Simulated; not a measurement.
A nudged elastic band was laid between two geometries of CH₅BFNSi (10 atoms, charge 0, multiplicity 1).

The calculation used RKS CAM-B3LYP-D4/6-31G* in the program.

| Quantity | Value |
| --- | --- |
| movable images | 7 |
| climbing image | yes |
| spring | 5.0 eV/Å² |
| optimiser | quadratic models (default) |
| start path | through a guess of the saddle point |
| force threshold | 0.05 eV/Å |
| iteration limit | 60 |
| end points | relaxed |

Image 0:

```xyz
10
Properties=species:S:1:pos:R:3
B 0.231 1.537 0.767
N 0.005 0.257 0.251
Si -0.100 -1.473 0.278
C -0.233 -0.231 -1.093
F 0.823 -0.057 -1.953
H 0.438 1.662 1.938
H 0.198 2.475 0.025
H -1.278 -2.093 0.920
H 1.148 -2.242 0.441
H -1.149 0.114 -1.570
```

Image 8:

```xyz
10
Properties=species:S:1:pos:R:3
B 0.228 1.086 0.922
N 0.648 0.053 0.052
Si -0.639 -1.743 0.306
C -0.101 -0.529 -1.074
F 0.802 -0.964 -2.014
H 0.951 1.387 1.819
H -0.820 1.612 0.716
H -1.812 -0.844 0.666
H 1.586 -0.328 0.126
H -0.759 0.217 -1.517
```

(1) Which bonds break or form, and what moves?

(2) Give the energies along the band, and the barrier.

(3) What is the geometry of the highest image?

(4) What are the harmonic wavenumbers there?

The band took 22 iterations and about 5 core-minutes.

Results:

(1) Bonds broken: Si3–H9. Bonds formed: N2–H9.

(2) It converged. The highest image is number 5 of 0 to 8, 50.1 kcal/mol above the first end and 34.6 kcal/mol above the last; the last end lies 15.5 kcal/mol above the first. A vibrational analysis at the climbing image gives one clearly imaginary mode, 1239i cm⁻¹: a first-order saddle point. The orbitals stay closed-shell, which can raise the energy where a bond breaks towards radicals; this wasn't checked here.

```tsv
image	path coordinate (Å)	energy (kcal/mol)	Si3–H9 (Å)	N2–H9 (Å)
0	0.00	0.0	1.47	2.75
1	0.42	1.0	1.47	2.71
2	0.85	5.6	1.47	2.56
3	1.27	19.5	1.45	2.26
4	1.70	38.7	1.47	1.92
5	2.12	50.1	1.58	1.49
6	3.09	23.4	2.29	1.03
7	4.06	17.7	2.56	1.02
8	5.03	15.5	2.64	1.02
```

(3) 
```xyz
10
Properties=species:S:1:pos:R:3
B 0.346 1.383 0.772
N 0.193 0.178 0.093
Si -0.078 -1.893 0.106
C -0.176 -0.369 -1.099
F 0.728 -0.266 -2.120
H 0.663 1.371 1.922
H 0.151 2.388 0.156
H -1.439 -1.827 0.752
H 0.875 -0.893 0.864
H -1.181 -0.122 -1.442
```

(4) 1239i, 99, 273, 292, 376, 432, 516, 618, 677, 726, 915, 952, 1012, 1039, 1075, 1141, 1265, 1375, 1528, 2000, 2146, 2639, 2737, 3167 cm⁻¹.

Run time: 2.7 min on 2 threads of AMD EPYC 9R45 96-Core Processor (Zen 5), with other jobs on the host, peak memory 0.23 GiB.
